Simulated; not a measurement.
Reactions of F₂GeH₂, SMILES `[F][GeH2][F]`.

Gas-phase electronic energies from the program, PBE0-D4/def2-TZVP geometries. CCSD(T)/CBS adds triple-zeta CCSD(T) − MP2 to the extrapolated MP2 energy (def2 sets, frozen cores). This one scheme is used for every species, atoms too. No spin–orbit coupling; open shells (•) take unrestricted orbitals. Spin–orbit coupling would lower the free atoms: a little for F; clearly for Ge. def2 core potentials past Kr. For Br, Ge, Sn outer-core shells are correlated without core-valence functions, so the limit isn't a true one: a few kJ/mol of doubt a bond, and 10 to 20 or more in all where bonds break to atoms. Scalar relativity is left out up to krypton. One conformer a species, not always the lowest.

Order these by ΔE at CCSD(T)/CBS, lowest first. (Best estimate.)
A. `[F][GeH2][F]` + `N[Si@@H](Cl)[Si@@H](N)Cl` → `N[SiH](Cl)[GeH2][F]` + `N[SiH](F)Cl`
B. `[F][GeH2][F]` + `[NH2][Sn][Br]` → `[F][GeH2][Br]` + `[NH2][Sn][F]`
C. `[F][GeH2][F]` → 2 F• + Ge• + 2 H•
D. `[F][GeH2][F]` + `BC` → `C[BH][GeH2][F]` + H–F
E. `[F][GeH2][F]` → F₂ + `[GeH2]`
F. `[F][GeH2][F]` + `O[SiH3]` → `[F][GeH2][O][SiH3]` + H–F
G. `[F][GeH2][F]` + `CC(C)[O][Zn][O]C(C)C` → `CC(C)[O][GeH2][F]` + `CC(C)[O][Zn][F]`
H. `[F][GeH2][F]` + F• → `[F][GeH][F]`• + H–F

H (-49.6 kcal/mol), A (-21.6 kcal/mol), G (-3.3 kcal/mol), F (+1.8 kcal/mol), B (+7.2 kcal/mol), D (+16.2 kcal/mol), E (+199.9 kcal/mol), C (+381.7 kcal/mol).

Largest T1 diagnostic: 0.017, for `[NH2][Sn][F]`.

Wall times of runs on species here (2 to 23 atoms): PBE0-D4/def2-TZVP relaxation (18 runs), 0.76 s to 2.8 min each on 2 to 4 threads, plus one NVIDIA H100 GPU for 4 of the runs; PBE0-D4/def2-TZVP vibrational analysis (13 runs), 1.2 s to 2.3 min each on 2 to 4 threads, plus one NVIDIA H100 GPU for one of the runs. They ran on various AMD EPYC, Arm Neoverse and Intel Xeon processors (where recorded). Some hosts and some GPUs were shared, and the program was a development build.
